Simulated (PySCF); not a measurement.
# C7H6FS: g tensor and hyperfine couplings

C7H6FS (doublet state).
Structure used (GFN2-xTB), in Å, numbered top down from 1:
```
atom  x, y, z in Å
C1     3.952    0.260   -0.291
C2     2.685    0.079   -0.098
C3     1.412   -0.141    0.100
C4     0.206   -0.327    0.275
C5    -1.196   -0.543    0.485
F6    -1.436   -1.885    0.803
C7    -2.082   -0.088   -0.687
S8    -2.726    1.338    0.262
C9    -1.819    0.390    1.538
H10    4.672   -0.545   -0.201
H11    4.364    1.226   -0.552
H12   -1.552    0.196   -1.593
H13   -2.870   -0.806   -0.910
H14   -2.501   -0.137    2.203
H15   -1.113    0.991    2.106
```

The hyperfine couplings belong to this conformer and change with its torsions.

The species is `C=[C]C#CC1(F)CSC1` [radical].

Computed, not measured: UKS B3LYP, pcH-1 on C F H S, non-relativistic, mean-field spin-orbit, GIAO (PySCF). The structure is a single GFN2-xTB conformer in the gas phase; no vibrational or solvent corrections. Couplings are sensitive to structure, and on GFN2-xTB geometries they can be far from those on DFT ones. The SCF solution wasn't tested for stability. ⟨S²⟩ is 0.776 where a pure state has 0.75.

- g1, g2, g3: 2.00115, 2.00205, 2.00246
- g_iso: 2.00189
- Form of g: rhombic: the two nearest values differ by 32 % of g3 − g1
- ⟨S²⟩: 0.7759 (exact 0.7500)
- Total energy: -768.24398 Eh

Hyperfine couplings atom by atom, in mT; T1 to T3 are the principal values of the dipolar part (MHz turned into mT with g_iso):

| atom | isotope | a_iso | of which spin–orbit | T1 | T2 | T3 | Mulliken spin population |
| --- | --- | --- | --- | --- | --- | --- | --- |
| C1 | 13C | -1.75 | 0.00 | -0.57 | 0.21 | 0.37 | -0.16 |
| C2 | 13C | 2.09 | 0.00 | -2.22 | -1.61 | 3.83 | 0.69 |
| C3 | 13C | -2.61 | 0.00 | -0.73 | -0.12 | 0.85 | -0.26 |
| C4 | 13C | 1.90 | 0.00 | -1.86 | -1.17 | 3.03 | 0.59 |
| C5 | 13C | -0.53 | 0.00 | -0.04 | -0.01 | 0.06 | -0.02 |
| F6 | 19F | 6.56 | 0.02 | -2.55 | -2.41 | 4.96 | 0.03 |
| C7 | 13C | 0.31 | 0.00 | -0.04 | -0.04 | 0.09 | 0.00 |
| S8 | 33S | 0.02 | 0.00 | -0.01 | 0.00 | 0.01 | 0.00 |
| C9 | 13C | 0.30 | 0.00 | -0.04 | -0.04 | 0.09 | 0.00 |
| H10 | 1H | 4.67 | 0.00 | -0.13 | -0.09 | 0.22 | 0.06 |
| H11 | 1H | 4.59 | 0.00 | -0.13 | -0.10 | 0.23 | 0.06 |
| H12 | 1H | 0.06 | 0.00 | -0.09 | -0.06 | 0.16 | 0.00 |
| H13 | 1H | 0.26 | 0.00 | -0.05 | -0.03 | 0.08 | 0.00 |
| H14 | 1H | 0.26 | 0.00 | -0.05 | -0.03 | 0.08 | 0.00 |
| H15 | 1H | 0.06 | 0.00 | -0.09 | -0.06 | 0.16 | 0.00 |

The Mulliken spin populations are largest on C2 (+0.69), C4 (+0.59), C3 (-0.26) and C1 (-0.16).

Axes: g1 points within 3° of the C1–C2 bond.

Under fast tumbling the dipolar parts average out, and these isotropic splittings remain: 1 × 19F (F6, I = 1/2, 2 lines) with 6.56 mT, 1 × 1H (H10, I = 1/2, 2 lines) with 4.67 mT, 1 × 1H (H11, I = 1/2, 2 lines) with 4.59 mT, 2 × 1H (H13/H14, I = 1/2, 3 lines) with 0.26 mT and 2 × 1H (H12/H15, I = 1/2, 3 lines) with 0.06 mT.

H10 and H11 aren't averaged: C1 is flat or nearly so (angle sum 360°), and its turn about the short C1–C2 bond (1.29 Å) is taken as slow.

The 13C coupling of C3 (-73.1 MHz) shows only in satellite lines or after enrichment, since that isotope makes up about 1.07 % of natural carbon.

β density exceeds α density at some nuclei, such as C3 (-0.0650), C1 (-0.0437) and C5 (-0.0132), spin density in bohr⁻³. In a single determinant that takes different orbitals for the two spins, that is spin polarisation.

Hardware: an Arm Neoverse V1 with one thread, no GPU, shared host. Cost: 1.8 min (grids of density and orbitals included), 1.1 GiB resident at most.
